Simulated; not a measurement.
Species: neutral indium. Configuration: [Kr] 4d10 5s1 5p1 5d1 (not the ground configuration).

Method: scalar-relativistic Kohn-Sham, HCTH/407, spin-polarised, spherical densities, finite nucleus; open shells are filled with parallel spins first (spin-orbit coupling, left out, can overturn this in heavy ions); Fermi nuclear charge, rms radius 4.6156 fm; computed with a radial shooting solver on a logarithmic mesh with Libxc functionals.

Energy parts (eV):
| part | energy |
|---|---|
| total | -160136.456 |
| kinetic | 166882.388 |
| electron-nucleus | -386914.227 |
| Hartree | 64339.780 |
| exchange-correlation | -4444.398 |

Orbitals (lengths in bohr, moments of r in powers of bohr; <r^-3> diverges for s and p1/2):
| orbital | occ. | eigenvalue (eV) | <r^2> | <r> | <r^-3> |
|---|---|---|---|---|---|
| 1s up | 1 | -27749.61 | 0.001196 | 0.02973 | - |
| 1s down | 1 | -27749.55 | 0.001196 | 0.02973 | - |
| 2s up | 1 | -4165.630 | 0.01948 | 0.1285 | - |
| 2s down | 1 | -4165.608 | 0.01948 | 0.1285 | - |
| 2p up | 3 | -3742.055 | 0.01535 | 0.1121 | 4374 |
| 2p down | 3 | -3742.023 | 0.01535 | 0.1121 | 4374 |
| 3s up | 1 | -796.1679 | 0.1388 | 0.3484 | - |
| 3s down | 1 | -796.1238 | 0.1388 | 0.3484 | - |
| 3p up | 3 | -657.2067 | 0.1395 | 0.3467 | 802.9 |
| 3p down | 3 | -657.1589 | 0.1395 | 0.3467 | 802.9 |
| 3d up | 5 | -441.2571 | 0.1244 | 0.3236 | 110.5 |
| 3d down | 5 | -441.2136 | 0.1244 | 0.3236 | 110.5 |
| 4s up | 1 | -125.8805 | 0.8127 | 0.8473 | - |
| 4s down | 1 | -125.8108 | 0.8119 | 0.8470 | - |
| 4p up | 3 | -84.3976 | 0.9685 | 0.9201 | 140.4 |
| 4p down | 3 | -84.3108 | 0.9644 | 0.9186 | 140.5 |
| 4d up | 5 | -24.7281 | 1.641 | 1.171 | 12.50 |
| 4d down | 5 | -24.3891 | 1.618 | 1.162 | 12.70 |
| 5s up | 1 | -13.0533 | 6.789 | 2.448 | - |
| 5p up | 1 | -6.3527 | 11.08 | 3.103 | 9.645 |
| 5d up | 1 | -0.7625 | 87.90 | 8.625 | 0.1154 |

The highest occupied level is 5d up at -0.763 eV. The electron density at the nucleus is 1.792e+05 e/bohr^3 (large components only).

Empty levels of this run are not shown, since the potential may be unsettled where no density lies.

Timing: the run behind this took 0.52 s (wall time) on one thread (processor not recorded).
